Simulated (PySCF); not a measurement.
**Unknown compound**

Molecular formula: C$_{4}$H$_{5}$F$_{3}$OS. Simulated spectra:

1H NMR (300 MHz, computed): δ 2.94 (q, 2H), 1.24 (t, 3H).

13C{1H} NMR (computed): δ 197.7 (C), 125.6 (C), 29.6 (CH2), 16.8 (CH3).

Level of theory: structure optimised with PBE0-D3(BJ)/def2-TZVP, shieldings: GIAO B97-2/pcSseg-2, in PySCF 2.14.0 with density-fitted response routines (no relativistic terms, fast rotation and ring inversion assumed for equivalent nuclei, no solvent, a single conformation).

Scale: 1H (σ = 31.64 ppm), 13C (σ = 185.38 ppm) vs TMS (reference shieldings calculated alike).

**Question.** Propose a structure and justify it.

**Answer.** 
- Rings plus π bonds: 1.
- 4 carbon signals for 4 carbons: no two carbons are equivalent.
- Carbon types of the structure: 2 × C, 1 × CH2, 1 × CH3, which accounts for all hydrogens.
- δC 197.7: thioester carbonyl carbon.
- δC 125.6: CF3 carbon; 3 electronegative neighbours deshield it.
- δC 29.6: sp3 CH2 bonded to S.
- δC 16.8: methyl carbon; aliphatic region, no heteroatom directly attached.
- δH 2.94: hydrogen on an sp3 CH2 bonded to S.
- δH 1.24: hydrogen on a methyl carbon.

The compound is `FC(C(SCC)=O)(F)F`.

The data come from this structure; uniqueness wasn't tested.

Splittings by 19F in the carbon and heteronuclear signals aren't shown, as no couplings were computed. Shifts are as computed. Against solution values, carbons near 30 ppm lie about +3 ppm off and those near 130 ppm about +7 ppm; carbons on S a further +4 ppm. Of 1211 compounds with measured shifts, 218 miss one by over three times the rms of a fit or turn the order of signals round; such compounds aren't used in these exercises. No couplings were computed; multiplicities are counted from neighbouring protons, with m where these are inequivalent, close in shift, in a saturated or five-membered ring or joined by F or P, and br s for small geminal =CH2 splittings.

Run time: the B97-2/pcSseg-2 NMR shielding run behind this (14 atoms in its input) needed 27 s (wall time) on 2 threads of AMD EPYC 9R45, with a peak memory of 2.6 GiB. The host was shared with other jobs, which can slow a run.
